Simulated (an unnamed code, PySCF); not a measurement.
trans-(1S,2S)-1,2-dimethylcyclopropane (C₅H₁₀), SMILES C[C@H]1C[C@@H]1C. Atoms are numbered in the order given.

```xyz
15

C     -1.9480    -0.0746    -0.4998
C     -0.6055     0.4439    -0.0604
C      0.0000     0.0000     1.2417
C      0.6055    -0.4439    -0.0604
C      1.9480     0.0746    -0.4998
H     -2.0807    -1.1266    -0.2016
H     -2.7710     0.5032    -0.0491
H     -2.0619    -0.0226    -1.5945
H     -0.4107     1.4884    -0.3327
H      0.5499     0.7353     1.8367
H     -0.5499    -0.7353     1.8367
H      0.4107    -1.4884    -0.3327
H      2.7710    -0.5032    -0.0491
H      2.0807     1.1266    -0.2016
H      2.0619     0.0226    -1.5945
```
Charge 0, spin multiplicity 1.

The structure is a stationary point at PBE0-D3(BJ)/def2-SVP.

Two levels are set side by side: PBE-D3(BJ)/def2-SVP (unnamed code) and PBE0-D3(BJ)/def2-SVP (unnamed code). Each level has its own optimised geometry; the coordinates shown are those of the second. Frequencies come from the Hessian of PySCF at each geometry. Differences are taken from unrounded values.

```json
[
 {"quantity": "mean bond length (Å)", "PBE0-D3(BJ)": "1.234", "PBE-D3(BJ)": "1.243", "PBE-D3(BJ) minus PBE0-D3(BJ)": "0.009"},
 {"quantity": "bond C1–C2 (Å)", "PBE0-D3(BJ)": "1.505", "PBE-D3(BJ)": "1.512", "PBE-D3(BJ) minus PBE0-D3(BJ)": "0.008"},
 {"quantity": "bond C2–C3 (Å)", "PBE0-D3(BJ)": "1.503", "PBE-D3(BJ)": "1.515", "PBE-D3(BJ) minus PBE0-D3(BJ)": "0.012"},
 {"quantity": "bond C2–C4 (Å)", "PBE0-D3(BJ)": "1.502", "PBE-D3(BJ)": "1.514", "PBE-D3(BJ) minus PBE0-D3(BJ)": "0.012"},
 {"quantity": "bond C3–C4 (Å)", "PBE0-D3(BJ)": "1.503", "PBE-D3(BJ)": "1.515", "PBE-D3(BJ) minus PBE0-D3(BJ)": "0.012"},
 {"quantity": "bond C4–C5 (Å)", "PBE0-D3(BJ)": "1.505", "PBE-D3(BJ)": "1.512", "PBE-D3(BJ) minus PBE0-D3(BJ)": "0.008"},
 {"quantity": "bond C1–H6 (Å)", "PBE0-D3(BJ)": "1.102", "PBE-D3(BJ)": "1.110", "PBE-D3(BJ) minus PBE0-D3(BJ)": "0.008"},
 {"quantity": "bond C1–H7 (Å)", "PBE0-D3(BJ)": "1.102", "PBE-D3(BJ)": "1.110", "PBE-D3(BJ) minus PBE0-D3(BJ)": "0.008"},
 {"quantity": "bond C1–H8 (Å)", "PBE0-D3(BJ)": "1.102", "PBE-D3(BJ)": "1.110", "PBE-D3(BJ) minus PBE0-D3(BJ)": "0.008"},
 {"quantity": "bond C2–H9 (Å)", "PBE0-D3(BJ)": "1.097", "PBE-D3(BJ)": "1.105", "PBE-D3(BJ) minus PBE0-D3(BJ)": "0.008"},
 {"quantity": "bond C3–H10 (Å)", "PBE0-D3(BJ)": "1.094", "PBE-D3(BJ)": "1.102", "PBE-D3(BJ) minus PBE0-D3(BJ)": "0.008"},
 {"quantity": "bond C3–H11 (Å)", "PBE0-D3(BJ)": "1.094", "PBE-D3(BJ)": "1.102", "PBE-D3(BJ) minus PBE0-D3(BJ)": "0.008"},
 {"quantity": "bond C4–H12 (Å)", "PBE0-D3(BJ)": "1.097", "PBE-D3(BJ)": "1.105", "PBE-D3(BJ) minus PBE0-D3(BJ)": "0.008"},
 {"quantity": "bond C5–H13 (Å)", "PBE0-D3(BJ)": "1.102", "PBE-D3(BJ)": "1.110", "PBE-D3(BJ) minus PBE0-D3(BJ)": "0.008"},
 {"quantity": "bond C5–H14 (Å)", "PBE0-D3(BJ)": "1.102", "PBE-D3(BJ)": "1.110", "PBE-D3(BJ) minus PBE0-D3(BJ)": "0.008"},
 {"quantity": "bond C5–H15 (Å)", "PBE0-D3(BJ)": "1.102", "PBE-D3(BJ)": "1.110", "PBE-D3(BJ) minus PBE0-D3(BJ)": "0.008"},
 {"quantity": "highest harmonic wavenumber (cm⁻¹)", "PBE0-D3(BJ)": "3235", "PBE-D3(BJ)": "3144", "PBE-D3(BJ) minus PBE0-D3(BJ)": "-92"},
 {"quantity": "mean harmonic wavenumber (cm⁻¹)", "PBE0-D3(BJ)": "1551", "PBE-D3(BJ)": "1500", "PBE-D3(BJ) minus PBE0-D3(BJ)": "-50"},
 {"quantity": "zero-point energy (kcal/mol)", "PBE0-D3(BJ)": "86.45", "PBE-D3(BJ)": "83.65", "PBE-D3(BJ) minus PBE0-D3(BJ)": "-2.80"}
]
```

GGA bonds tend to be longer and softer than those of functionals with exact exchange. Differences between two approximate levels are no errors against the true value.
